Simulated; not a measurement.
A set of 12 reactions (isomerisation), with CCSD(T)/CBS values in kJ/mol:

```csv
reaction,ΔE
`CC1CCO1` → `CC1COC1`,13.7
`F[Si]1([SiH3])CC1` → `CC1(F)[SiH2][SiH2]1`,238.9
`N[SiH2][SiH2]C=O` → `N=C(O)[SiH2][SiH3]`,32.3
`[OH][GaH][S][SiH3]` → `[OH][Ga]([SiH3])[SH]`,38.7
`C[SiH2]S[SiH2]F` → `C[SiH](F)S[SiH3]`,-2.6
`CC1(F)CC1` → `C=C(C)CF`,-22.6
`CCCCC(C)O` → `CC(C)C(C)(C)O`,-16.5
`CC1(F)CC1` → `C/C=C/CF`,-17.9
`C=N[SiH2]CF` → `C[SiH2]/N=C/F`,-100.1
`F[Si]1([SiH3])CC1` → `F[SiH]1CC[SiH2]1`,-63.8
`O=C=CCBr` → `BrC1=COC1`,120.1
`C=N[SiH2]CF` → `FC1NC[SiH2]1`,50.5
```

Program: an electronic-structure code. Geometries: PBE0-D4/def2-TZVP. ΔE: electronic, gas phase. CCSD(T)/CBS is the MP2 limit (def2-TZVPP, def2-QZVPP) plus CCSD(T) − MP2 in def2-TZVPP, frozen cores. Double bonds are as drawn, so ΔE can hold a change between cis and trans. Functionals use def2-TZVPP. B3LYP here is the variant with VWN-RPA as its local correlation; programs differ in this. For Br, Ga outer-core shells are correlated without core-valence functions, which leaves a few kJ/mol of doubt a bond. Scalar relativity is left out up to krypton. One conformer a species, not always the lowest. Close contacts that the SMILES don't draw, and that count in the energies: Si···N 2.29 Å in `FC1NC[SiH2]1`.

Question: Give the mean, mean absolute and largest difference (level minus CCSD(T)/CBS, kJ/mol) for: PBE-D4, r2SCAN-D4, ωB97M-V, B2PLYP, PBE0, B3LYP, HF/def2-TZVPP, MP2/def2-TZVPP, CCSD/def2-TZVPP, CCSD(T)/def2-TZVPP, HF/def2-QZVPP, MP2/def2-QZVPP, MP2/CBS(def2), CCSD/CBS(def2). (An estimate is asked.)

Answer: The calculation gave: 
```
             level  mean  mean absolute  largest
            PBE-D4  -2.4            9.0    -21.6
         r2SCAN-D4   0.9            7.1     15.8
           ωB97M-V   0.7            4.1      9.4
            B2PLYP   2.6            4.6     17.9
              PBE0  -0.4            8.5    -20.4
             B3LYP   2.8            7.5     23.4
     HF/def2-TZVPP   8.1           12.1     35.3
    MP2/def2-TZVPP   2.0            5.1     11.3
   CCSD/def2-TZVPP   1.3            1.9      5.1
CCSD(T)/def2-TZVPP  -0.1            1.4     -3.1
     HF/def2-QZVPP   8.6           12.6     36.2
    MP2/def2-QZVPP   2.2            5.3     12.5
     MP2/CBS(def2)   2.0            5.5     12.0
    CCSD/CBS(def2)   1.4            1.5      4.3
```

The largest T1 diagnostic in the set is 0.015, for `N=C(O)[SiH2][SiH3]` (customary mark 0.02).

CCSD(T)/CBS is a level of theory with its own doubt, and the functionals carry their triple-zeta basis error, so these figures describe this set and don't rank the functionals.

Wall-clock times of runs on species here (8 to 21 atoms): PBE-D4/def2-TZVPP single point (21 runs), 0.75 to 6.5 s each on 2 to 4 threads, plus one NVIDIA H100 GPU for 2 of the runs; B97M-V/def2-TZVPP single point (17 runs), 2.1 to 13 s each on 2 to 4 threads, plus one NVIDIA H100 GPU for 2 of the runs; MP2/def2-QZVPP single point (21 runs), 6 to 32 s each on 2 to 4 threads, plus one NVIDIA H100 GPU for 2 of the runs; CCSD(T)/def2-TZVPP single point (21 runs), 16 s to 4.2 min each on 2 to 4 threads, plus one NVIDIA H100 GPU for 2 of the runs. They ran on various AMD EPYC, Arm Neoverse and Intel Xeon processors (where recorded). Some hosts and some GPUs were shared with other jobs. The program was a development build.
